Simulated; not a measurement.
Program: an electronic-structure code. Geometries: PBE0-D4/def2-TZVP. ΔE: electronic, gas phase. CBS: MP2 limit from def2 TZ/QZ plus the TZ coupled-cluster correction, frozen cores. This one scheme is used for every species. DFT in def2-TZVPP. B3LYP here is the variant with VWN-RPA as its local correlation; programs differ in this. One conformer a species, not always the lowest.

Consider the hydrogenolysis of a C–O bond: `BOC(C)[SiH3]` + H₂ → `CC[SiH3]` + `BO`.

CCSD(T)/CBS gives -1.11 eV.

Another level gave -1.10 eV. Which?
A. B3LYP-D4/def2-TZVPP
B. ωB97M-V/def2-TZVPP
C. CCSD/def2-TZVPP
D. HF/def2-TZVPP

B. ωB97M-V -1.10, B3LYP-D4 -1.05, HF/def2-TZVPP -1.31, CCSD/def2-TZVPP -1.17 eV.

Largest T1 diagnostic among the species: 0.014.

The D4 term adds +0.12 eV with B3LYP and +0.07 eV with PBE0; it sums over pairs of atoms, weighted by their polarisabilities, and B3LYP, whose exchange is more repulsive, gets the larger term. In def2-TZVPP, CCSD(T) changes the Hartree–Fock value by +0.20 eV (the triples alone add +0.06 eV) and MP2 changes it by +0.18 eV. From PBE to PBE0 (25 % exact exchange), in def2-TZVPP and without D4, ΔE moves by −0.07 eV.

CCSD(T)/CBS has its own doubt, a few kJ/mol and more with outer-core shells, so smaller differences from it don't rank the levels.

Wall-clock times of runs on species here (2 to 14 atoms): PBE0-D4/def2-TZVPP single point (4 runs), 0.05 to 2.9 s each; CCSD(T)/def2-TZVPP single point (4 runs), 0.1 s to 3.6 min each. They ran on 2 to 4 threads of Arm Neoverse V2 (where recorded). Some hosts were shared with other jobs. The program was a development build.
